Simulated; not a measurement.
All-electron atom: the titanium ion Ti2+ in [Ne] 3s2 3p5.5 3d2.5 (fractional occupations, a model configuration).

Method: scalar-relativistic Kohn-Sham, LDA (Slater exchange, Perdew-Zunger correlation), spin-unpolarised, spherical densities, finite nucleus; Fermi nuclear charge, rms radius 3.5921 fm; computed with a radial shooting solver on a logarithmic mesh with Libxc functionals.

Energy parts (eV):
total: -23137.690
kinetic: 23320.222
electron-nucleus: -54727.441
Hartree: 9347.372
exchange-correlation: -1077.843

Orbitals (lengths in bohr, moments of r in powers of bohr):
| orbital | occ. | eigenvalue (eV) | <1/r> | <r> | <r^2> |
|---|---|---|---|---|---|
| 1s | 2 | -4874.868 | 21.76 | 0.06973 | 0.006538 |
| 2s | 2 | -552.7986 | 4.537 | 0.3257 | 0.1255 |
| 2p | 6 | -461.4681 | 4.448 | 0.2902 | 0.1039 |
| 3s | 2 | -79.0505 | 1.401 | 1.006 | 1.169 |
| 3p | 5.5 | -55.5176 | 1.272 | 1.081 | 1.375 |
| 3d | 2.5 | -20.5142 | 0.9375 | 1.407 | 2.520 |

The highest occupied level is 3d at -20.514 eV. The electron density at the nucleus is 8485 e/bohr^3 (large components only).

Run time: the run behind this took 0.07 s of wall time on one thread (processor not recorded).
